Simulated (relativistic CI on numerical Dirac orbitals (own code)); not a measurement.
## Mc43+: computed level list

Calculated at this level of theory: Dirac-Coulomb-Breit CI, separate exchange-only KLI orbitals for each configuration, model QED (radiative potential, 1s self-energy scaled to tabulated hydrogen-like ionisation energies up to Z = 110 and extrapolated), unscaled Slater integrals (own radial code, finite nucleus).

Configurations in the expansion (outside the closed core [Kr] 4d10 4f14): 5s2 5p6 5d4, 5s2 5p6 5d3 5f, 5s2 5p5 5d5, 5s2 5p6 5d3 5g, 5s2 5p6 5d3 6s, 5s 5p6 5d5, 5s2 5p6 5d2 5f 6s, 5s2 5p6 5d3 6p, 5s 5p6 5d4 5f, 5s2 5p6 5d2 6s 6p, 5s2 5p6 5d2 6s2, 5s2 5p6 5d 5f 6s2, 5s2 5p6 5d 5g 6s2, 5s2 5p6 5d 6s2 6p, 5p6 5d6, 5p5 5d7. Double excitations out of closed p, d and f shells are left out; levels of such configurations are missing from the list, as are those of other unlisted configurations, and high levels can miss mixing partners.

The lowest level is 5s2 5p6 5d4 3P_0, with 61 % of that term; Hund's rules for 5s2 5p6 5d4 give 5D with J = 0, of which the calculation keeps J, while another term leads.

```
No.   Configuration  Term  J   E (eV)   %  Next component (%)  Lifetime (s)          jj configuration (%)
  1     5s2 5p6 5d4    3P  0    0.000  61               23 5D                               5d3/2^4 (100)
  2     5s2 5p6 5d4    5D  1   43.596  53               47 3P      1.00e-06           5d3/2^3 5d5/2 (100)
  3     5s2 5p6 5d4    3F  4   48.333  27               26 1G                         5d3/2^3 5d5/2 (100)
  4     5s2 5p6 5d4    5D  2   49.471  24               21 1D      1.60e-04            5d3/2^3 5d5/2 (99)
  5     5s2 5p6 5d4    3F  3   50.520  32               20 3G      2.37e-02            5d3/2^3 5d5/2 (99)
  6     5s2 5p6 5d4    5D  2   90.223  61               14 3P      6.09e-07          5d3/2^2 5d5/2^2 (99)
  7     5s2 5p6 5d4    5D  0   90.399  68               24 1S      4.67e-07          5d3/2^2 5d5/2^2 (99)
  8     5s2 5p6 5d4    3H  4   91.852  41               31 5D      9.95e-07         5d3/2^2 5d5/2^2 (100)
  9     5s2 5p6 5d4    5D  3   92.277  47               27 3G      9.99e-07          5d3/2^2 5d5/2^2 (99)
 10     5s2 5p6 5d4    3H  5   93.918  65               35 3G      2.07e-06         5d3/2^2 5d5/2^2 (100)
 11     5s2 5p6 5d4    1I  6   95.312  56               43 3H      8.32e-04         5d3/2^2 5d5/2^2 (100)
 12     5s2 5p6 5d4    3D  1   95.494  46               37 3P      1.13e-06          5d3/2^2 5d5/2^2 (99)
 13     5s2 5p6 5d4    3F  3   96.421  45               24 3G      1.63e-06          5d3/2^2 5d5/2^2 (99)
 14     5s2 5p6 5d4    3G  4   97.165  50               42 1G      5.10e-06         5d3/2^2 5d5/2^2 (100)
 15     5s2 5p6 5d4    3F  2   97.523  34               29 3P      3.28e-06          5d3/2^2 5d5/2^2 (99)
 16     5s2 5p6 5d4    3F  2  102.053  55               27 3P      1.00e-06          5d3/2^2 5d5/2^2 (99)
 17     5s2 5p6 5d4    3F  4  103.902  64               31 1G      3.58e-06          5d3/2^2 5d5/2^2 (99)
 18     5s2 5p6 5d4    1D  2  108.557  53               23 3P      1.64e-05          5d3/2^2 5d5/2^2 (99)
 19     5s2 5p6 5d4    1S  0  114.851  58               41 3P      4.18e-06          5d3/2^2 5d5/2^2 (97)
 20     5s2 5p6 5d4    5D  4  138.689  43               23 3H      5.13e-07            5d3/2 5d5/2^3 (99)
 21     5s2 5p6 5d4    3F  3  138.943  39               38 5D      4.62e-07            5d3/2 5d5/2^3 (99)
 22     5s2 5p6 5d4    3D  1  140.687  42               30 3P      3.87e-07            5d3/2 5d5/2^3 (99)
 23     5s2 5p6 5d4    3G  5  141.729  65               35 3H      9.12e-07           5d3/2 5d5/2^3 (100)
 24     5s2 5p6 5d4    3H  6  142.128  56               43 1I      1.11e-06           5d3/2 5d5/2^3 (100)
 25     5s2 5p6 5d4    3F  2  144.234  45               35 3P      6.11e-07            5d3/2 5d5/2^3 (99)
 26     5s2 5p6 5d4    3D  3  145.039  37               28 1F      8.00e-07           5d3/2 5d5/2^3 (100)
 27     5s2 5p6 5d4    1S  0  147.413  64               30 3P      1.02e-06            5d3/2 5d5/2^3 (96)
 28     5s2 5p6 5d4    3P  1  149.994  86               11 3D      6.75e-07           5d3/2 5d5/2^3 (100)
 29     5s2 5p6 5d4    3F  3  150.283  62               34 1F      9.18e-07           5d3/2 5d5/2^3 (100)
 30     5s2 5p6 5d4    1G  4  150.626  60               25 3F      9.18e-07            5d3/2 5d5/2^3 (99)
 31     5s2 5p6 5d4    1D  2  151.520  51               27 3P      9.52e-07            5d3/2 5d5/2^3 (98)
 32     5s2 5p6 5d4    3F  4  189.364  45               20 1G      3.86e-07                  5d5/2^4 (99)
 33     5s2 5p6 5d4    1D  2  192.442  28               27 3P      3.79e-07                  5d5/2^4 (99)
 34     5s2 5p6 5d4    3P  0  200.930  59               37 1S      3.34e-07                  5d5/2^4 (98)
 35     5s2 5p5 5d5   3F°  4  221.650  29              27 5D°      4.80e-11            5p3/2^3 5d5/2 (97)
 36     5s2 5p5 5d5   3P°  2  224.101  23              18 3D°      4.51e-11            5p3/2^3 5d5/2 (97)
 37     5s2 5p5 5d5   3D°  3  228.719  30              18 5P°      4.42e-11            5p3/2^3 5d5/2 (97)
 38     5s2 5p5 5d5   3D°  1  235.119  30              16 3P°      1.67e-12            5p3/2^3 5d5/2 (79)
 39  5s2 5p6 5d3 5f   3H°  4  262.793  31              22 5I°      2.40e-10            5d3/2^3 5f5/2 (75)
 40     5s2 5p5 5d5   7P°  4  263.212  27              17 5D°      6.16e-11  5p3/2^3 5d3/2^3 5d5/2^2 (76)
 41  5s2 5p6 5d3 5f   3F°  2  264.696  35              16 3D°      4.24e-10            5d3/2^3 5f5/2 (93)
 42     5s2 5p5 5d5   5P°  3  266.475  21              20 3F°      3.70e-11  5p3/2^3 5d3/2^3 5d5/2^2 (97)
 43     5s2 5p5 5d5   5P°  2  266.574  18              15 3F°      2.37e-11  5p3/2^3 5d3/2^3 5d5/2^2 (87)
 44     5s2 5p5 5d5   5F°  5  266.874  32              28 5G°      4.51e-11  5p3/2^3 5d3/2^3 5d5/2^2 (98)
 45     5s2 5p5 5d5   3H°  6  267.626  39              30 5G°      6.13e-11  5p3/2^3 5d3/2^3 5d5/2^2 (98)
 46     5s2 5p5 5d5   5D°  3  268.181  22              18 5F°      2.96e-11  5p3/2^3 5d3/2^3 5d5/2^2 (87)
 47     5s2 5p5 5d5   5P°  1  268.261  30              29 3P°      5.29e-11  5p3/2^3 5d3/2^3 5d5/2^2 (97)
 48  5s2 5p6 5d3 5f   3G°  3  268.738  34              20 5H°      1.60e-10            5d3/2^3 5f5/2 (88)
 49     5s2 5p5 5d5   3F°  4  269.075  40              14 1G°      4.85e-11  5p3/2^3 5d3/2^3 5d5/2^2 (94)
 50     5s2 5p5 5d5   3P°  2  269.409  27              12 3D°      3.43e-11  5p3/2^3 5d3/2^3 5d5/2^2 (87)
 51     5s2 5p5 5d5   3I°  7  270.295  47              31 5H°      1.14e-10  5p3/2^3 5d3/2^3 5d5/2^2 (99)
 52     5s2 5p5 5d5   3F°  4  271.248  26              16 5F°      3.30e-11  5p3/2^3 5d3/2^3 5d5/2^2 (90)
 53     5s2 5p5 5d5   3G°  5  271.390  29              16 3H°      2.84e-11  5p3/2^3 5d3/2^3 5d5/2^2 (77)
 54     5s2 5p5 5d5   3F°  3  273.048  28              23 3D°      3.33e-11  5p3/2^3 5d3/2^3 5d5/2^2 (92)
 55     5s2 5p5 5d5   3G°  4  274.251  26              24 3F°      1.03e-10  5p3/2^3 5d3/2^3 5d5/2^2 (98)
 56     5s2 5p5 5d5   3H°  6  274.593  45              21 1I°      1.04e-10  5p3/2^3 5d3/2^3 5d5/2^2 (99)
 57     5s2 5p5 5d5   3G°  5  274.877  33              29 3H°      4.58e-11  5p3/2^3 5d3/2^3 5d5/2^2 (96)
 58     5s2 5p5 5d5   3D°  2  275.562  25              24 3F°      4.41e-11  5p3/2^3 5d3/2^3 5d5/2^2 (96)
 59     5s2 5p5 5d5   3D°  1  276.691  38              20 1P°      1.86e-11  5p3/2^3 5d3/2^3 5d5/2^2 (95)
 60     5s2 5p5 5d5   5D°  0  278.090  42              41 3P°      1.63e-12  5p3/2^3 5d3/2^3 5d5/2^2 (82)
 61     5s2 5p5 5d5   3F°  2  278.316  26              19 1D°      1.84e-11  5p3/2^3 5d3/2^3 5d5/2^2 (93)
 62     5s2 5p5 5d5   5D°  3  279.049  15              13 3G°      1.46e-11  5p3/2^3 5d3/2^3 5d5/2^2 (80)
 63     5s2 5p5 5d5   5F°  1  281.178  20              17 3P°      1.32e-12  5p3/2^3 5d3/2^3 5d5/2^2 (78)
 64     5s2 5p5 5d5   3F°  4  281.497  29              22 3G°      4.26e-11  5p3/2^3 5d3/2^3 5d5/2^2 (76)
 65     5s2 5p5 5d5   3D°  2  281.681  38              16 3P°      7.77e-12  5p3/2^3 5d3/2^3 5d5/2^2 (92)
 66     5s2 5p5 5d5   3G°  5  282.089  40              18 1H°      7.42e-11  5p3/2^3 5d3/2^3 5d5/2^2 (89)
 67     5s2 5p5 5d5   3D°  2  284.786  16              14 5F°      1.92e-12  5p3/2^3 5d3/2^3 5d5/2^2 (55)
 68     5s2 5p5 5d5   3H°  4  285.681  17              17 1G°      1.46e-12  5p3/2^3 5d3/2^3 5d5/2^2 (68)
 69     5s2 5p5 5d5   3P°  1  286.054  38              31 3D°      1.85e-11  5p3/2^3 5d3/2^3 5d5/2^2 (94)
 70     5s2 5p5 5d5   3G°  3  286.159  18              17 3F°      1.73e-12  5p3/2^3 5d3/2^3 5d5/2^2 (61)
```

Energies count from the lowest computed level; ° marks odd parity; lifetimes are radiative, by E1, M1, E2, M2, E3 decay to levels of this space only; some are left blank where a channel outside the calculation adds to the decay or the decay crosses a small, uncertain gap. Filled j subshells are mostly left out of the jj labels.

The mean weight of the leading LS term, summed over parents, in these 70 levels is 40 %, and that of the leading jj configuration (from the same eigenvectors) 93 %, so jj coupling describes them better and the LS labels are nominal.

At this charge energies of transitions that change n are usually good to better than 1 %, and those within a shell (Δn = 0) to a few per cent.

LS names give the leading component of a level, which can be under half, so a name can repeat, a term be missing and a line seem to break the LS rules.

Time and hardware: the run behind this took 1.5 s on one thread of Intel Xeon 6975P-C (Granite Rapids). The host was shared, so the time is rough.
